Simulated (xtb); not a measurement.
The aim was a calculation of hydrogen fluoride, charge +1, doublet, geometry from GFN2-xTB (a state made from the parent by changing its charge; the spin is typed, not shown lowest) with GFN2-xTB with ALPB(water) (xtb).

The xtb input:
```
$ xtb mol.xyz --gfn 2 --chrg 1 --uhf 1 --json

# file mol.xyz
1

F    -0.00000000   -0.00000000   -0.10445419
H     0.00000000    0.00000000    0.94008767
```

It wrote (shortened):

```
   ID    Z sym.   atoms
    1    9 F      1

           -------------------------------------------------
          |                Calculation Setup                |
           -------------------------------------------------

           -------------------------------------------------
          |                 G F N 2 - x T B                 |
           -------------------------------------------------

          ...................................................
          :                      SETUP                      :
          :.................................................:
          :  # basis functions                   4          :
          :  # atomic orbitals                   4          :
          :  # shells                            2          :
          :  # electrons                         6          :
          :  max. iterations                   250          :
          :  Hamiltonian                  GFN2-xTB          :
          :  restarted?                      false          :
          :  GBSA solvation                  false          :
          :  PC potential                    false          :
          :  electronic temp.          300.0000000     K    :
          :  accuracy                    1.0000000          :
          :  -> integral cutoff          0.2500000E+02      :
          :  -> integral neglect         0.1000000E-07      :
          :  -> SCF convergence          0.1000000E-05 Eh   :
          :  -> wf. convergence          0.1000000E-03 e    :
          :  Broyden damping             0.4000000          :
          :  net charge                          1          :
          :  unpaired electrons                  1          :
          ...................................................

 iter      E             dE          RMSdq      gap      omega  full diag
   1     -3.7083709 -0.370837E+01  0.404E+00    0.00       0.0  T
   2     -3.7083709 -0.154987E-12  0.323E+00    0.00       0.0  T
   3     -3.7083709  0.000000E+00  0.249E+00    0.00       0.0  T
   4     -3.7083709  0.308198E-12  0.183E+00    0.00       0.0  T
   5     -3.7083709 -0.154543E-12  0.146E+00    0.00       0.0  T
   6     -3.7083709  0.133227E-14  0.117E+00    0.00       0.0  T
   7     -3.7083709  0.156319E-12  0.902E-01    0.00       0.0  T
   8     -3.7083709 -0.156763E-12  0.722E-01    0.00       0.0  T
   9     -3.7083709  0.444089E-15  0.577E-01    0.00       0.0  T
[...]
         :: total energy              -3.708370856809 Eh    ::
[...]
         :: total charge               1.000000000000 e     ::
         :::::::::::::::::::::::::::::::::::::::::::::::::::::

           -------------------------------------------------
          |                Property Printout                |
           -------------------------------------------------

    * Orbital Energies and Occupations

         #    Occupation            Energy/Eh            Energy/eV
      -------------------------------------------------------------
         1        2.0000           -1.4381660             -39.1345
         2        1.3333           -1.2706522             -34.5762
         3        1.3333           -1.2706522             -34.5762 (HOMO)
         4        1.3333           -1.2706522             -34.5762 (LUMO)
      -------------------------------------------------------------
                  HL-Gap            0.0000000 Eh            0.0000 eV
             Fermi-level           -1.2699936 Eh          -34.5583 eV

     #   Z          covCN         q      C6AA      α(0)
     1   9 F        0.000     1.000     4.120     2.364

 Mol. C6AA /au·bohr⁶  :          4.120426
 Mol. C8AA /au·bohr⁸  :         70.505636
 Mol. α(0) /au        :          2.364245

Wiberg/Mayer (AO) data.
largest (>0.10) Wiberg bond orders for each atom

 ---------------------------------------------------------------------------
     #   Z sym  total        # sym  WBO       # sym  WBO       # sym  WBO
 ---------------------------------------------------------------------------
     1   9 F    0.000
 ---------------------------------------------------------------------------

molecular dipole:
                 x           y           z       tot (Debye)
 q only:        0.000       0.000      -0.197
   full:       -0.000      -0.000      -0.197       0.502
molecular quadrupole (traceless):
                xx          xy          yy          xz          yz          zz
 q only:       -0.019       0.000      -0.019       0.000       0.000       0.039
  q+dip:       -0.019       0.000      -0.019       0.000       0.000       0.039
   full:       -0.019      -0.000      -0.019       0.000       0.000       0.039

           -------------------------------------------------
          | TOTAL ENERGY               -3.708370856809 Eh   |
          | GRADIENT NORM               0.000000000000 Eh/α |
          | HOMO-LUMO GAP               0.000000000002 eV   |
           -------------------------------------------------

normal termination of xtb
```

Find the mistakes and give the fix.

The first line of the XYZ file counts one atom too few, so xtb drops the H and computes a bare F⁺ ion. The command also lacks `--alpb water`, so the run is in the gas phase. The run ends without an error, but with the wrong result: -3.70837 Eh against -4.64965 Eh for the correct input (590.7 kcal/mol from both mistakes together; the solvation term of the correct run is -0.18163 Eh). Signs: gap 0.00 eV in place of 16.83 eV; gradient norm 0.000 Eh/bohr in place of 0.013 Eh/bohr. Mend: give the true count and add `--alpb water`.
```diff
-$ xtb mol.xyz --gfn 2 --chrg 1 --uhf 1 --json
+$ xtb mol.xyz --gfn 2 --chrg 1 --uhf 1 --alpb water --json
 # file mol.xyz
-1
+2
```
